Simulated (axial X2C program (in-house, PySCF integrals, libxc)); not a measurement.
## Estimating the spin–orbit splitting of the π levels of BaAt⁺

All values were computed with an in-house relativistic program for diatomic molecules. Spin-free means the one-electron spin-free X2C Hamiltonian; two-component (2c) means X2C with spin–orbit coupling and atomic mean-field two-electron Coulomb and Gaunt terms, so the difference of the two also holds small scalar two-electron terms. Basis: At dyall-v2z [10s12p9d5f], Ba dyall-v2z [12s13p8d] (cores contracted in-house); Gaussian nuclei, density fitting, unrestricted open shells. Masses: At 209.987 u, Ba 137.905 u.

Hartree–Fock at 3.105 Å, closed shell. Valence p splittings ε(p3/2) − ε(p1/2) of spherical Dirac–Hartree–Fock atoms with fractionally filled p shells: At 6p 3.393 eV.

```csv
"filled π level (eV), spin-free",Ba p share,At p share
-12.30,0.03,0.90
```

Question: In first order a p shell splits by 3ζ/2 and a π orbital by ζ. Estimate the splitting of each π level from the shares.

Answer: level -12.30 eV: (2/3) × (0.90 × 3.393) = 2.04 eV.

The two-component Hartree–Fock calculation gives:

```
ε(ω = 1/2) (eV)  σ share of it  ε(ω = 3/2) (eV)  splitting (eV)  estimate (eV)
        -14.960           0.41          -11.388            3.57           2.04
```

The estimate leaves out the mixing of π1/2 with σ1/2 levels, which pushes the ω = 1/2 spinor up or down, the d and f parts of the orbital, small shares of the strongly split outer-core p shell of a metal, the Gaunt term (absent from the atomic values), and the change of the atomic p orbitals with charge; Löwdin shares depend on the basis.

Timing: 3 timed runs behind this (inputs of 2 atoms) took 5.2 to 81 s of wall time each, on one thread (processor not recorded).
